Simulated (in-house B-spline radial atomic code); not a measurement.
Configurations of Mc, with energies counted from [Rn] 5f14 6d10 7s2 (7p1/2)2 (7p3/2)1. Method: Dirac-Hartree-Fock, average of each configuration as written, Fermi nucleus of rms radius 6.10357 fm. Calculated with an all-electron radial atomic-structure program (B-spline basis). Energies include first-order Breit, QED and recoil terms.

Occupations are held fixed; configurations that lie above the ionisation limit could autoionise.

```json
{"configuration": "[Rn] 5f14 6d10 7s2 (7p1/2)2 8s1", "E - E(ref) (eV)": "1.8002", "highest orbital": "8s1/2", "its <r> (bohr)": "7.057"}
{"configuration": "[Rn] 5f14 6d10 7s2 (7p3/2)3", "E - E(ref) (eV)": "11.361", "highest orbital": "7p3/2", "its <r> (bohr)": "3.498"}
{"configuration": "[Rn] 5f14 6d10 7s1 (7p1/2)1 (7p3/2)2 (9d3/2)1", "E - E(ref) (eV)": "26.68", "highest orbital": "9d3/2", "its <r> (bohr)": "32.87"}
{"configuration": "[Rn] 5f14 (6d3/2)3 (6d5/2)6 7s2 (7p3/2)3 10s1", "E - E(ref) (eV)": "40.467", "highest orbital": "10s1/2", "its <r> (bohr)": "24.64"}
```

Task: Order these further configurations by energy, lowest first.
A. [Rn] 5f14 (6d3/2)3 (6d5/2)6 7s2 (7p1/2)1 (7p3/2)3
B. [Xe] 4f14 5d10 5f14 6s2 (6p1/2)1 (6p3/2)4 6d10 7s2 (7p1/2)2 (7p3/2)2
C. [Rn] 5f14 6d10 7s2 (7p1/2)1 (7p3/2)1 (7d5/2)1
D. [Rn] 5f14 6d10 7s2 (7p1/2)1 (7p3/2)2
E. [Rn] (5f5/2)6 (5f7/2)7 6d10 7s2 (7p1/2)2 (7p3/2)1 8s1

Result: D (5.1662 eV), C (9.0068 eV), A (27.39 eV), E (111.2 eV), B (136.83 eV).

Timing: 10 timed runs behind this needed 2.3 to 7.3 s of wall time each (median 2.3 s), on one thread (processor not recorded).
